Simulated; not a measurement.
## Reading a saddle point

A first-order saddle point of Si2H6O2, closed shell, PBE0-D4/def2-TZVP, with one imaginary mode of 552i cm⁻¹:

Si1  (-0.653, 0.005, -0.500)
O2  (0.717, 1.025, -1.314)
O3  (-0.589, -0.892, -1.779)
H4  (0.452, 0.259, -2.010)
H5  (-1.722, 1.039, -0.330)
Si6  (0.200, -0.718, 1.561)
H7  (0.479, 1.898, -1.650)
H8  (0.424, 0.448, 2.460)
H9  (-0.789, -1.624, 2.203)
H10  (1.481, -1.442, 1.360)
(Å)

Program: an electronic-structure code. Basis: def2-TZVPP and def2-QZVPP. Cores are frozen in the correlated methods. Extrapolation: Hartree–Fock as exp(−7.88 √X), correlation as X^−2.97.

(1) Which contacts change along the imaginary mode, and what lies on either side? (A judgement: the text doesn't fix the answer.)

(2) Which side is lower, and how far does the saddle lie above each? (To be estimated.)

T1 diagnostic: at most 0.018.

Answers

(1) The calculation gives: The step is Si₂H₆O₂ ([OH][SiH]([OH])[SiH3]) → Si₂H₄O ([O][SiH][SiH3]) + H₂O (still joined by a long Si–O bond), with the molecules in contact on both sides. Shortening one way: O2–H4; lengthening the same way: Si1–O2, O3–H4.
| pair | one side (Å) | saddle (Å) | other side (Å) |
| --- | --- | --- | --- |
| O2–H4 | 2.98 | 1.07 | 0.98 |
| Si1–O2 | 1.65 | 1.89 | 1.99 |
| O3–H4 | 0.96 | 1.57 | 2.15 |

(2) Computed: The side with Si1–O2, O3–H4 short is lower by 49.62 kcal/mol; the saddle lies 51.83 kcal/mol above it and 2.20 kcal/mol above the other (CCSD(T) at an estimated basis limit (MP2 extrapolated from triple and quadruple zeta, plus CCSD(T) − MP2 in triple zeta); electronic energies).

Labels in which every atom is bracketed show which atoms are joined, not bond orders.

For scale, one of the runs: CCSD(T)/def2-TZVPP, 230 basis functions, launched by `dft run in.yaml --threads 4 --pin off --events-out ev --progress --plain --max-ram 9574MiB`. Time: 30 s of wall clock on 4 CPU threads of an Intel Xeon Platinum 8488C; the host was shared. Peak host memory: 3.8 GiB.
